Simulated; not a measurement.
[closo-2,10-CNB8]+ (CH10B8N⁺), relaxed as a singlet with RKS r2SCAN-D4/def2-SVP, starting from the GFN2-xTB geometry. Force threshold 0.03 eV/Å.

Start:

```xyz
20

B    -0.8835    0.9174    0.8652
C     0.8948   -0.8454    0.5465
B     0.9824    0.9231    0.6630
B    -0.1009    1.3387   -0.6853
B    -1.3780    0.0369   -0.6087
B     1.2188    0.0820   -0.8327
B     0.1643   -0.0558    1.7896
B    -0.1056   -1.2683   -0.7528
N    -0.1416    0.0454   -1.5753
B    -0.8619   -0.9567    0.7740
H    -1.6058    1.6578    1.4036
H     1.6447   -1.5626    0.8509
H     1.8731    1.5381    1.0975
H    -0.1647    2.3531   -1.2582
H    -2.4267    0.0494   -1.1212
H     2.1981    0.0066   -1.4610
H     0.3986   -0.2184    2.9161
H    -0.0463   -2.2827   -1.3252
H    -0.2291    0.0717   -2.5824
H    -1.4308   -1.8304    1.2962
```

```json
{"step": "1", "energy (eV)": "-8085.2346", "largest force component (eV/Å)": "1.067", "SCF passes": "21"}
{"step": "2", "energy (eV)": "-8085.3725", "largest force component (eV/Å)": "0.348", "SCF passes": "20"}
{"step": "3", "energy (eV)": "-8085.3970", "largest force component (eV/Å)": "0.229", "SCF passes": "21"}
{"step": "4", "energy (eV)": "-8085.3998", "largest force component (eV/Å)": "0.054", "SCF passes": "23"}
{"step": "5", "energy (eV)": "-8085.4000", "largest force component (eV/Å)": "0.020", "SCF passes": "14"}
```

Force components are those of the run's own axes.

End:

```xyz
20

B    -0.872    0.907    0.874
C     0.882   -0.833    0.555
B     0.965    0.925    0.673
B    -0.101    1.362   -0.691
B    -1.403    0.036   -0.613
B     1.242    0.083   -0.842
B     0.174   -0.062    1.833
B    -0.106   -1.292   -0.761
N    -0.140    0.043   -1.591
B    -0.863   -0.939    0.783
H    -1.622    1.674    1.401
H     1.646   -1.565    0.838
H     1.900    1.549    1.078
H    -0.154    2.405   -1.262
H    -2.478    0.036   -1.122
H     2.248    0.021   -1.473
H     0.408   -0.224    2.987
H    -0.061   -2.332   -1.334
H    -0.220    0.062   -2.612
H    -1.443   -1.858    1.280
```

By distances, no bond broke or formed. The bond that changes most is B4–B5, from 1.83 to 1.86 Å (atoms count from 1).

No frequencies were taken in this run, so the end may be a saddle point.

Hardware: 6 threads of Intel Xeon on a shared host. Wall time 33 s.
